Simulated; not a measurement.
Kinetic energies: the exact non-interacting value of the Kohn-Sham orbitals and orbital-free approximations, in hartree. Species: Lr3+ [Rn] 5f14; Gd3+ [Xe] 4f7; Ti4+ [Ar]; Mg2+ [Ne]; K12+ [He] 2s2 2p3. Method: non-relativistic Kohn-Sham, PBE, spin-polarised, spherical densities, point nucleus; computed with a radial shooting solver on a logarithmic mesh with Libxc functionals. Every spin shell is full or empty, so the densities are truly spherical. Functionals are evaluated on that one density, not self-consistently.

| functional | Lr3+ | Gd3+ | Ti4+ | Mg2+ | K12+ |
|---|---|---|---|---|---|
| exact | 33555.6 | 10819.0 | 845.042 | 198.777 | 508.745 |
| Thomas-Fermi | 32132 | 10279 | 787.06 | 183.06 | 467.12 |
| TF + vW/5 | 34314 | 11108 | 880.66 | 209.55 | 538.83 |
| LC94 | 33570 | 10818 | 845.26 | 198.98 | 508.98 |
| APBEK | 33575 | 10822 | 846.18 | 199.24 | 509.29 |
| Pearson | 33302 | 10719 | 833.14 | 194.85 | 495.65 |
| LKT | 38415 | 12699 | 1074.2 | 267.32 | 702.24 |
| DePristo-Kress | 33491 | 10797 | 844.80 | 198.78 | 506.46 |
| Ernzerhof | 33406 | 10766 | 843.45 | 199.46 | 513.39 |

Time and hardware: 5 timed runs behind this took 0.1 to 0.34 s of wall time each (median 0.12 s), on one thread (processor not recorded).
